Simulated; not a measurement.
Input (CCSD(T)/aug-cc-pVDZ):

Input:
```yaml
crystal:
  periodic: [false, false, false]
  atoms:
    - {symbol: Br, position_ang: [0.45647256, 0.12021248, 0.60563609]}
    - {symbol: H, position_ang: [-0.45395635, -0.03537001, -0.50943068]}
    - {symbol: O, position_ang: [-1.56158892, -0.33487649, -1.98762557]}
    - {symbol: H, position_ang: [-1.95477863, -1.21478797, -1.96895628]}
    - {symbol: H, position_ang: [-1.07509338, -0.27826687, -2.81787152]}
basis:
  gaussian:
    orbitals: aug-cc-pVDZ
magnetization: {spin_polarized: false}
correlation: {method: ccsd_t, electrons: outside_noble_gas}
output: {forces: true}
```

End of the output:

```
mean field: 0.29 GiB planned
mean field evaluation 1: about -72081.6154 eV, gradient 3.1e1 eV
mean field evaluation 2: about -72081.6149 eV, gradient 3.1e1 eV
mean field evaluation 4: about -72083.4514 eV, gradient 2.1e0 eV
mean field evaluation 8: about -72083.4685 eV, gradient 1.5e-4 eV
mean field evaluation 16: about -72083.4686 eV, gradient 1.6e-1 eV
mean field -72083.46853687 eV, -2649.0186088000 hartree, gradient 1.6e-6 eV, S^2 0.000000; 0 other end points of the search recorded, 0 dependent functions left out
15 core orbitals not correlated
reference -72083.46853687 eV, -2649.0186088000 hartree; 8, 8 occupied and 63, 63 virtual orbitals, 862 factors
densities: 0.28 GiB planned
second order -9.74848316 eV of doubles, -0.00000000 eV of singles
coupled cluster: 0.21 GiB planned
cycle   1  -10.10086981 eV  change   -3.5e-1 eV  update   6.5e-2
cycle   2  -10.30571066 eV  change   -2.0e-1 eV  update   1.8e-2
cycle   3  -10.35411242 eV  change   -4.8e-2 eV  update   8.6e-3
cycle   4  -10.35258913 eV  change    1.5e-3 eV  update   1.6e-3
cycle   5  -10.35225489 eV  change    3.3e-4 eV  update   5.6e-4
cycle   6  -10.35233601 eV  change   -8.1e-5 eV  update   1.6e-4
cycle   7  -10.35230573 eV  change    3.0e-5 eV  update   5.3e-5
cycle   8  -10.35229619 eV  change    9.5e-6 eV  update   1.7e-5
cycle   9  -10.35229704 eV  change   -8.6e-7 eV  update   5.7e-6
perturbative correction -0.25292703 eV, -0.0092948969 hartree
the calculation of the forces begins
Total energy: -72094.07376094 eV, -2649.4083435962 hartree
Atom 0 at     0.456473     0.120212     0.605636 Å, force    -0.020905     0.002267    -0.019161 eV/Å
Atom 1 at    -0.453956    -0.035370    -0.509431 Å, force     0.076050     0.011089     0.091040 eV/Å
Atom 2 at    -1.561589    -0.334876    -1.987626 Å, force    -0.074875     0.237776     0.184725 eV/Å
Atom 3 at    -1.954779    -1.214788    -1.968956 Å, force    -0.017644    -0.154852    -0.101756 eV/Å
Atom 4 at    -1.075093    -0.278267    -2.817872 Å, force     0.037374    -0.096280    -0.154849 eV/Å
Dipole moment:    -0.233186    -0.321839    -0.596689 e Å
```
